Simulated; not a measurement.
Reactions of CH₅AlF₂OSi (`[CH3][AlH][O][SiH](F)F`).

Gas-phase electronic energies from the program, PBE0-D4/def2-TZVP geometries. CCSD(T)/CBS is the MP2 limit (def2-TZVPP, def2-QZVPP) plus CCSD(T) − MP2 in def2-TZVPP, frozen cores. This one scheme is used for every species. DFT in def2-TZVPP. Each species was taken in one conformer, which may not be the lowest. Close contacts that the SMILES don't draw, and that count in the energies: S···Al 2.56 Å in `[CH3][AlH][O]CS`.

```json
{"reaction": "`[CH3][AlH][O][SiH](F)F` + H₂ → `[CH3][AlH2]` + `O[SiH](F)F`", "r2SCAN-D4 (kJ/mol)": "160", "HF/CBS(def2) (kJ/mol)": "150"}
{"reaction": "`[CH3][AlH][O][SiH](F)F` + `O[SiH2]O` → `[CH3][AlH][O][SiH2]O` + `O[SiH](F)F`", "r2SCAN-D4 (kJ/mol)": "6", "HF/CBS(def2) (kJ/mol)": "7"}
{"reaction": "`[CH3][AlH][O][SiH](F)F` + `BO[SiH3]` → `F[SiH](F)O[SiH3]` + `B[O][AlH][CH3]`", "r2SCAN-D4 (kJ/mol)": "5", "HF/CBS(def2) (kJ/mol)": "5"}
{"reaction": "`[CH3][AlH][O][SiH](F)F` + `[SiH3]OCS` → `[CH3][AlH][O]CS` + `F[SiH](F)O[SiH3]`", "r2SCAN-D4 (kJ/mol)": "-18", "HF/CBS(def2) (kJ/mol)": "9"}
```

Task: Give the CCSD(T)/CBS values in the same order. (Best estimate.)

Result: the program gave: 158, 7, 7, -9 kJ/mol.

Largest T1 diagnostic: 0.013, for `B[O][AlH][CH3]`.

Wall times of runs on species here (2 to 12 atoms): PBE0-D4/def2-TZVPP single point (11 runs), 0.05 to 7.5 s each on 2 to 4 threads; CCSD(T)/def2-QZVPP single point (2 runs), 0.15 s to 6.2 min each on 2 threads. They ran on various Arm Neoverse and Intel Xeon processors (where recorded). Some hosts were shared, so the times are rough. The program was a development build.
